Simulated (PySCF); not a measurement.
## [Ra(H2O)2]2+ at several levels of theory

Computed with PySCF 2.14.0 (density fitting, no spin-orbit coupling) at the geometry relaxed with PBE0:

```xyz
7
[Ra(H2O)2]2+ (singlet)
Ra    0.0000    0.0000    0.0000
O     0.0000    0.0000    2.7361
H     0.5371    0.5371    3.3423
H    -0.5371   -0.5371    3.3423
O     0.0000    0.0000   -2.7361
H     0.5371   -0.5371   -3.3423
H    -0.5371    0.5371   -3.3423
```

```
level                                           basis    state  HOMO (eV)  gap (eV)  charge on Ra1 (e)  dipole about the centre of mass (D)  largest force component (eV/Å)
 PBE0    Ra CRENBL with ECP78, O def2-SVP, H def2-SVP  singlet     -18.36      8.48               1.71                                 0.00                            0.00
  PBE                                        the same  singlet     -16.44      5.83               1.65                                 0.00                            0.63
 PBE0  Ra CRENBL with ECP78, O def2-TZVP, H def2-TZVP  singlet     -18.58      8.69               1.84                                 0.00                            0.44
```

Charges are Mulliken's, which hang on the basis. The relaxation used the grid (50, 194), these runs (75, 302) or, all-electron (x2c bases, spin-free X2C Hamiltonian), (99, 590).

Problem. What does HF with Ra CRENBL with ECP78, O def2-SVP, H def2-SVP give here?

Solution. state singlet, HOMO (eV) -23.29, gap (eV) 15.57, charge on Ra1 (e) 1.80, dipole about the centre of mass (D) 0.00, largest force component (eV/Å) 1.43. Time: 1.3 s on 2 threads of AMD EPYC 7R43 64-Core Processor (Zen 3) (shared host), from an already converged density.

In the first row's basis the gap widens with exact exchange: 5.8 eV for PBE (none); 8.5 eV for PBE0 (a fixed share); 15.6 eV for Hartree–Fock (rising or full at long range).

A frequency check found unstable modes (2, the lowest at -35 cm⁻¹), so the relaxed geometry is a saddle point, or these are noise.
